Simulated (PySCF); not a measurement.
# Correlation energy of Al⁺ (aluminium, charge +1)

[Ne] 3p2, high-spin 3P determinant (an excited configuration). Computed with PySCF 2.14 in aug-cc-pwCVTZ (8s7p5d3f, 75 functions), with the non-relativistic Hamiltonian (point nucleus). Frozen: 1s2; 10 electrons correlated.

```
  level  correlation energy (mhartree)
   CCSD                        -256.69
    (T)                          -1.94
CCSD(T)                        -258.63
```

Diagnostics: T1 = 0.0048, D1 = 0.0138, largest double amplitude 0.049.

Cost of the coupled-cluster step: of the order of 20 core-seconds, for 10 correlated electrons.

Iterations:

```
CC2 = 0
CCSD nocc = (np.int64(6), np.int64(4)), nmo = (74, 74)
frozen orbitals [[0], [0]]
max_cycle = 100
direct = 0
conv_tol = 1e-08
conv_tol_normt = 1e-06
diis_space = 8
diis_start_cycle = 0
Init t2, MP2 energy = -0.24916486074719
Init E_corr(UCCSD) = -0.249164860751643
cycle = 1  E_corr(UCCSD) = -0.254222000320875  dE = -0.00505713957  norm(t1,t2) = 0.029358
cycle = 2  E_corr(UCCSD) = -0.256043181103245  dE = -0.00182118078  norm(t1,t2) = 0.0113515
cycle = 3  E_corr(UCCSD) = -0.256720783275187  dE = -0.000677602172  norm(t1,t2) = 0.0048485
cycle = 4  E_corr(UCCSD) = -0.256704812075508  dE = 1.59711997e-05  norm(t1,t2) = 0.000376415
cycle = 5  E_corr(UCCSD) = -0.256690805180293  dE = 1.40068952e-05  norm(t1,t2) = 8.85414e-05
cycle = 6  E_corr(UCCSD) = -0.256692851759113  dE = -2.04657882e-06  norm(t1,t2) = 1.73261e-05
cycle = 7  E_corr(UCCSD) = -0.256692883061981  dE = -3.13028682e-08  norm(t1,t2) = 3.35375e-06
cycle = 8  E_corr(UCCSD) = -0.256692799128824  dE = 8.39331575e-08  norm(t1,t2) = 9.55156e-07
cycle = 9  E_corr(UCCSD) = -0.256692815999109  dE = -1.68702856e-08  norm(t1,t2) = 1.57586e-07
cycle = 10  E_corr(UCCSD) = -0.256692815719782  dE = 2.79327228e-10  norm(t1,t2) = 2.46152e-08
UCCSD converged
E(UCCSD) = -241.5380692255785  E_corr = -0.2566928157197821
UCCSD(T) correction = -0.00193905980474244
```
